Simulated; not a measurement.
Species: At43+. Configuration: [Kr] 4d6. Calculated with a radial shooting solver on a logarithmic mesh with Libxc functionals: scalar-relativistic Kohn-Sham, SCAN, spin-polarised, spherical densities, finite nucleus; open shells are filled with parallel spins first (spin-orbit coupling, left out, can overturn this in heavy ions); meta-GGA in the generalised Kohn-Sham scheme; Fermi nuclear charge, rms radius 5.5391 fm.

Normalised radial functions P(r) = r R(r), r in bohr:

r	3d down	4s down	4p down
0.001217	0.0001	0.2877	0.0122
0.001745	0.0003	0.3612	0.0219
0.002501	0.0008	0.4415	0.0392
0.003585	0.0022	0.5185	0.0695
0.005138	0.0056	0.5711	0.1218
0.007364	0.0145	0.5639	0.2084
0.01056	0.0367	0.4470	0.3432
0.01513	0.0905	0.1720	0.5309
0.02169	0.2133	-0.2612	0.7431
0.03083	0.4624	-0.7104	0.8748
0.0442	0.9268	-0.8743	0.7355
0.06335	1.6230	-0.3633	0.1250
0.0908	2.3608	0.7160	-0.8066
0.1301	2.6590	1.2691	-1.2259
0.1865	2.1077	0.1373	-0.2219
0.2674	1.0307	-1.7040	1.5203
0.3832	0.2604	-1.8946	1.9180
0.5493	0.0261	-0.7297	0.8608
0.7873	0.0007	-0.0882	0.1284
1.128	0.0000	-0.0023	0.0045

3d down: eigenvalue -4751.5 eV, 0 radial nodes, <r> = 0.151 bohr, 90 % of the charge inside 0.232 bohr. 4s down: eigenvalue -2737.4 eV, 3 radial nodes at r = 0.0177, 0.0722, 0.191 bohr, <r> = 0.337 bohr, 90 % of the charge inside 0.477 bohr. 4p down: eigenvalue -2466.5 eV, 2 radial nodes at r = 0.0667, 0.195 bohr, <r> = 0.351 bohr, 90 % of the charge inside 0.501 bohr.

The run behind this needed 0.2 s on one thread (processor not recorded).
